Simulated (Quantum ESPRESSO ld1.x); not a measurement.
Species: Po12+. Configuration: [Xe] 4f14 5d4. Method: Dirac Kohn-Sham, BLYP, spin-unpolarised, spherical densities, point nucleus; open shells are shared between the two j in proportion to 2j + 1; computed with ld1.x of Quantum ESPRESSO 7.5.

Unscreened Slater integrals over Kohn-Sham orbitals (hartree). Large and small components are both included. Empty in this configuration: 6p1/2, 6p3/2, 6s1/2.

| integral | value |
|---|---|
| F0(6p3/2,6p3/2) | 0.52212 |
| F2(6p3/2,6p3/2) | 0.28613 |
| F0(6p3/2,6p1/2) | 0.53733 |
| G2(6p3/2,6p1/2) | 0.28483 |
| F0(6p3/2,6s1/2) | 0.55143 |
| G1(6p3/2,6s1/2) | 0.34721 |
| F0(6p3/2,5d5/2) | 0.61516 |
| F2(6p3/2,5d5/2) | 0.23984 |
| G1(6p3/2,5d5/2) | 0.073322 |
| G3(6p3/2,5d5/2) | 0.073735 |
| F0(6p3/2,5d3/2) | 0.61792 |
| F2(6p3/2,5d3/2) | 0.23631 |
| G1(6p3/2,5d3/2) | 0.069250 |
| G3(6p3/2,5d3/2) | 0.070666 |
| F0(6p1/2,6p1/2) | 0.55500 |
| F0(6p1/2,6s1/2) | 0.57147 |
| G1(6p1/2,6s1/2) | 0.39362 |
| F0(6p1/2,5d5/2) | 0.64541 |
| G3(6p1/2,5d5/2) | 0.093825 |
| F0(6p1/2,5d3/2) | 0.64850 |
| G1(6p1/2,5d3/2) | 0.093666 |
| F0(6s1/2,6s1/2) | 0.59036 |
| F0(6s1/2,5d5/2) | 0.67641 |
| G2(6s1/2,5d5/2) | 0.12954 |
| F0(6s1/2,5d3/2) | 0.67989 |
| G2(6s1/2,5d3/2) | 0.12094 |
| F0(5d5/2,5d5/2) | 0.87693 |
| F2(5d5/2,5d5/2) | 0.47071 |
| F4(5d5/2,5d5/2) | 0.32248 |
| F0(5d5/2,5d3/2) | 0.88624 |
| F2(5d5/2,5d3/2) | 0.47520 |
| G2(5d5/2,5d3/2) | 0.47427 |
| G4(5d5/2,5d3/2) | 0.32492 |
| F0(5d3/2,5d3/2) | 0.89599 |
| F2(5d3/2,5d3/2) | 0.48052 |

Run time: the run behind this needed 1.6 s on one thread (processor not recorded).
